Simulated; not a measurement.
The bismuth ion Bi2+, 81 electrons, occupied as [Hg] 6p1 (the NIST ground configuration). All-electron calculation, Dirac Kohn-Sham, exchange-only PBE, spin-unpolarised, spherical densities, finite nucleus; open shells are shared between the two j in proportion to 2j + 1; Fermi nuclear charge, rms radius 5.5211 fm. Program: a radial shooting solver on a logarithmic mesh with Libxc functionals.

Normalised radial functions P(r) = r R(r) (large component), r in bohr:

```
   r/bohr * 6p1/2, o 6p3/2, + 7s1/2 (the largest magnitude, 0.731, reaches the edge; | marks zero, & curves that meet)
 0.001575                             &+
 0.001863                             &+
 0.002186                             &+
 0.002565                             &+
  0.00301                             o&
 0.003532                             o&
 0.004145                             o&
 0.004865                             o&
 0.005709                             o&
 0.006699                             |&
 0.007861                             |&*
 0.009226                             |&*
  0.01083                             |&*
  0.01281                             |+o*
  0.01503                             |+o*
  0.01764                             + o*
   0.0207                             +  o*
  0.02429                            +|  o*
   0.0285                            +|   &
  0.03345                           + |   &
  0.03925                           + |   &
  0.04606                           + |  &
  0.05405                           + |*o
  0.06343                            +*o
  0.07444                           *o+
  0.08735                         * o |+
   0.1033                       * o   |  +
   0.1213                       *o    |  +
   0.1423                        &    |  +
    0.167                          o* | +
    0.196                            o+ *
     0.23                          +  |  o *
   0.2699                         +   |     o *
   0.3167                         +   |       &
   0.3717                          +  |    * o
   0.4361                             &  o
   0.5118                       *  o  |   +
   0.6006                  *  o       |     +
   0.7048                *o           |      +
   0.8338                 o*          |   +
   0.9785                     o   *  +|
    1.148                       +    o|   *
    1.347                   +         |      o      *
    1.581                  +          |              o     *
    1.856                   +         |                     o   *
    2.178                        +    |                        o *
    2.555                             | +                      &
    2.999                             |        +           * o
    3.519                             |              *+ o
     4.13                             |         *  o      +
    4.846                             |     * o           +
    5.733                             |  *o            +
    6.728                             |*o         +
    7.895                             *o     +
    9.265                             &  +
    10.87                             &+
    12.76                             &
    14.97                             &
```

6p1/2: eigenvalue -20.329 eV, 4 radial nodes at r = 0.0619, 0.182, 0.434, 1.06 bohr, <r> = 2.47 bohr, 90 % of the charge inside 3.62 bohr. 6p3/2: eigenvalue -17.728 eV, 4 radial nodes at r = 0.0707, 0.201, 0.475, 1.17 bohr, <r> = 2.75 bohr, 90 % of the charge inside 4.02 bohr. 7s1/2 (empty): eigenvalue -9.855 eV, 6 radial nodes at r = 0.0183, 0.0741, 0.191, 0.426, 0.962, 2.46 bohr, <r> = 4.80 bohr, 90 % of the charge inside 6.76 bohr.

Time and hardware: the calculation behind this took 0.23 s of wall time on one thread (processor not recorded).
